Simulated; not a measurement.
All-electron atom: Ac16+ in [Xe] 4f14 5d5 (the NIST ground configuration).

All-electron calculation, scalar-relativistic Kohn-Sham, PBEsol, spin-polarised, spherical densities, finite nucleus; open shells are filled with parallel spins first (spin-orbit coupling, left out, can overturn this in heavy ions); Fermi nuclear charge, rms radius 5.6697 fm. Program: a radial shooting solver on a logarithmic mesh with Libxc functionals.

Energy parts (eV):
| part | energy |
|---|---|
| total | -696700.94 |
| kinetic | 808105.06 |
| electron-nucleus | -1732146.75 |
| Hartree | 238968.73 |
| exchange-correlation | -11627.98 |

Orbitals (lengths in bohr, moments of r in powers of bohr):
orbital  occ.  eigenvalue (eV)      <r>      <r^2>
1s up       1        -107261.7  0.01434  0.0002874
1s down     1        -107261.7  0.01434  0.0002874
2s up       1        -20053.66  0.06022   0.004312
2s down     1        -20052.56  0.06022   0.004312
2p up       3        -16902.30  0.05563   0.003791
2p down     3        -16901.36  0.05562   0.003791
3s up       1        -5225.721   0.1553    0.02762
3s down     1        -5225.200   0.1553    0.02761
3p up       3        -4342.565   0.1588    0.02925
3p down     3        -4342.004   0.1587    0.02924
3d up       5        -3534.806   0.1442    0.02429
3d down     5        -3533.955   0.1442    0.02429
4s up       1        -1519.661   0.3374     0.1284
4s down     1        -1518.625   0.3374     0.1284
4p up       3        -1229.967   0.3618     0.1485
4p down     3        -1228.965   0.3617     0.1484
4d up       5        -924.5807   0.3759     0.1626
4d down     5        -923.3948   0.3757     0.1623
4f up       7        -596.0442   0.3753     0.1652
4f down     7        -594.7144   0.3744     0.1642
5s up       1        -546.2477   0.6967     0.5407
5s down     1        -540.7297   0.6939     0.5367
5p up       3        -454.0955   0.7694     0.6609
5p down     3        -447.7658   0.7672     0.6577
5d up       5        -350.4945   0.8662     0.8424
5d down     0        -343.7813   0.8663     0.8436

The highest occupied level is 5d up at -350.49 eV. The electron density at the nucleus is 5.301e+06 e/bohr^3 (large components only). Summed over all electrons, <r^2> = 14.83 bohr^2, which gives a Langevin (diamagnetic) susceptibility term of -11.7 x 10^-6 cm^3/mol.

Run time: the run behind this took 0.22 s on one thread (processor not recorded).
